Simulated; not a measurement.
Values are calculated unless marked as measured or tabulated.
Species: Sb3+. Configuration: [Kr] 4d10 5s2. Code: a radial shooting solver on a logarithmic mesh with Libxc functionals. Model: Dirac Kohn-Sham, PBEsol, spin-unpolarised, spherical densities, finite nucleus; Fermi nuclear charge, rms radius 4.6802 fm.

Spin-orbit splittings of the eigenvalues, e(l+1/2) - e(l-1/2), with zeta = 2 splitting/(2l+1) and mean radii in bohr:

shell	occ.	splitting (eV)	zeta (eV)	<r> j=l-1/2	<r> j=l+1/2
2p	6	251.6	167.7	0.1033	0.1088
3p	6	46.43	30.95	0.3210	0.3323
3d	10	9.653	3.861	0.3034	0.3070
4p	6	8.629	5.753	0.8318	0.8609
4d	10	1.262	0.5046	1.013	1.026

Run time: the calculation behind this took 0.1 s of wall time on one thread (processor not recorded).
